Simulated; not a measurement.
A nudged elastic band was laid between two geometries of ClH3OSi2 (7 atoms, charge 0, multiplicity 1).

Theory: UKS PBE-D4/6-31G.

* movable images: 7
* climbing image: yes
* spring: 5.0 eV/Å²
* optimiser: quadratic models (default)
* start path: through a guess of the saddle point
* force threshold: 0.05 eV/Å
* iteration limit: 35
* end points: relaxed

First end point:

```xyz
7
Properties=species:S:1:pos:R:3
O -1.173 1.619 -0.099
Si -0.334 0.418 0.846
Si 1.271 -0.925 -0.171
Cl 0.428 -1.403 -2.204
H -1.467 1.379 -1.010
H 0.019 1.199 2.101
H 1.257 -2.287 0.538
```

Last end point:

```xyz
7
Properties=species:S:1:pos:R:3
O 0.235 2.661 0.015
Si -0.050 1.211 0.705
Si -0.016 -0.913 -0.385
Cl 0.742 -0.698 -2.430
H -1.412 -1.490 -0.458
H -0.391 1.094 2.192
H 0.892 -1.866 0.362
```

(1) Which bonds break or form, and what moves?

(2) What energy profile does the band end with?

(3) What is the geometry of the highest image?

## Answers

(1) Bonds broken: O1–H5. Bonds formed: Si3–H5.

(2) The run converged. The highest image is number 3 of 0 to 8, 62.2 kcal/mol above the first end and 54.8 kcal/mol above the last; the last end lies 7.3 kcal/mol above the first. Neighbouring images differ by up to 1.9 eV, so the band resolves the path poorly. A vibrational analysis at the climbing image gives one clearly imaginary mode, 1295i cm⁻¹: a first-order saddle point. Limits of this set-up: no polarisation functions.

| image | path coordinate (Å) | energy (kcal/mol) | O1–H5 (Å) | Si3–H5 (Å) |
| --- | --- | --- | --- | --- |
| 0 | 0.00 | 0.0 | 0.99 | 3.68 |
| 1 | 0.62 | 2.1 | 0.99 | 3.86 |
| 2 | 1.23 | 18.4 | 1.03 | 3.64 |
| 3 | 1.85 | 62.2 | 1.63 | 3.34 |
| 4 | 2.65 | 43.4 | 2.52 | 2.96 |
| 5 | 3.46 | 37.1 | 2.83 | 2.16 |
| 6 | 4.26 | 22.5 | 3.29 | 1.58 |
| 7 | 5.07 | 9.4 | 3.98 | 1.51 |
| 8 | 5.87 | 7.3 | 4.49 | 1.51 |

(3) 
```xyz
7
Properties=species:S:1:pos:R:3
O -0.920 2.109 -0.369
Si -0.297 0.754 0.552
Si 1.137 -0.922 -0.240
Cl 0.915 -1.412 -2.373
H -1.757 0.738 -0.100
H -0.002 0.975 2.032
H 0.924 -2.243 0.498
```

The run took 6.2 min on 1 thread of Arm Neoverse V2, on a shared host, peak memory 0.12 GiB.
